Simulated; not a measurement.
Reaction (ligand exchange at the Al–C bond): `[BH2][AlH][CH2]CO` + CH₃OH → `[BH2][AlH][O]C` + `CCO`

Calculated with an electronic-structure code (gas phase, PBE0-D4/def2-TZVP geometries, no zero-point term in ΔE). CCSD(T)/CBS adds triple-zeta CCSD(T) − MP2 to the extrapolated MP2 energy (def2 sets, frozen cores). This one scheme is used for every species. Functionals use def2-TZVPP. Each species was taken in one conformer, which may not be the lowest.

`[BH2][AlH][CH2]CO`:

```xyz
13

B    -2.601    0.391    0.371
Al   -0.688    1.193    0.801
C     0.983    0.323    0.219
C     0.838   -0.952   -0.585
O     2.065   -1.599   -0.866
H    -3.162   -0.392    1.089
H    -3.223    0.681   -0.615
H    -0.548    2.551    1.630
H     1.581    0.126    1.120
H     1.555    1.071   -0.350
H     0.294   -0.748   -1.520
H     0.250   -1.692   -0.034
H     2.656   -0.953   -1.260
```

CH₃OH:

Z-matrix (Å, degrees):
```
C
O 1 1.409
H 1 1.097 2 112.4
H 1 1.090 2 107.0 3 -118.5
H 1 1.097 2 112.4 3 123.0
H 2 0.959 1 108.5 3 -61.6
```

`[BH2][AlH][O]C`:

Z-matrix (Å, degrees):
```
C
O 1 1.395
H 1 1.099 2 112.9
H 1 1.095 2 110.2 3 120.6
H 1 1.095 2 110.3 3 -120.6
Al 2 1.693 1 134.4 3 0.3
B 6 2.129 2 120.5 1 0.1
H 6 1.586 2 114.6 1 -179.9
H 7 1.200 6 122.9 2 91.0
H 7 1.200 6 122.9 2 -90.4
```

`CCO`:

Z-matrix (Å, degrees):
```
C
C 1 1.513
H 1 1.092 2 110.6
H 1 1.093 2 110.8 3 120.4
H 1 1.095 2 111.1 3 -120.1
O 2 1.413 1 112.9 3 56.8
H 2 1.099 1 110.2 3 -178.8
H 2 1.093 1 110.3 3 -60.9
H 6 0.961 2 108.2 1 58.8
```

Q: Is it downhill or uphill in electronic energy at CCSD(T)/CBS, and by how much? (Estimate.)

A: the program gave: Downhill: ΔE = -144.3 kJ/mol.

Q: What do these levels give: B97M-V, revPBE, RPA@PBE/def2-TZVPP, HF/def2-TZVPP, MP2/def2-TZVPP, CCSD/CBS(def2)? (Best estimate.)

A: Computed: B97M-V -147.6, revPBE -135.0, RPA@PBE/def2-TZVPP -147.3, HF/def2-TZVPP -161.8, MP2/def2-TZVPP -148.9, CCSD/CBS(def2) -146.5 kJ/mol.

Q: What do rigid-rotor, harmonic-oscillator terms from PBE0-D4/def2-TZVP frequencies (298.15 K, 1 bar) make of the CCSD(T)/CBS value? (An estimate is asked.)

A: Computed: ΔZPE = +3.3 kJ/mol, ΔH = -141.9 kJ/mol, ΔS = -1 J/(mol·K), ΔG = -141.7 kJ/mol. Modes under 50 cm⁻¹ make the entropy rough.

Largest T1 diagnostic among the species: 0.012.

In def2-TZVPP, CCSD(T) changes the Hartree–Fock value by +15.5 kJ/mol (the triples alone add +2.2 kJ/mol) and MP2 changes it by +12.9 kJ/mol. From PBE to PBE0 (25 % exact exchange), in def2-TZVPP and without D4, ΔE moves by −3.1 kJ/mol. At CCSD(T), def2-SVP lies −10.4 kJ/mol from the extrapolated value and def2-TZVPP −2.0 kJ/mol.

Wall times of runs on species here (6 to 13 atoms): PBE0-D4/def2-TZVPP single point (4 runs), 1.2 to 3.2 s each; CCSD(T)/def2-SVP single point (4 runs), 0.55 to 3.2 s each; B97M-V/def2-TZVPP single point (4 runs), 4.3 to 12 s each; PBE0-D4/def2-TZVP relaxation (4 runs), 6 to 42 s each; CCSD(T)/def2-TZVPP single point (4 runs), 6.5 to 82 s each; PBE0-D4/def2-TZVP vibrational analysis (4 runs), 29 s to 2.2 min each. They ran on 2 to 4 threads of Arm Neoverse V1 or Intel Xeon Platinum 8488C (where recorded). Some hosts were shared, and the program was a development build.
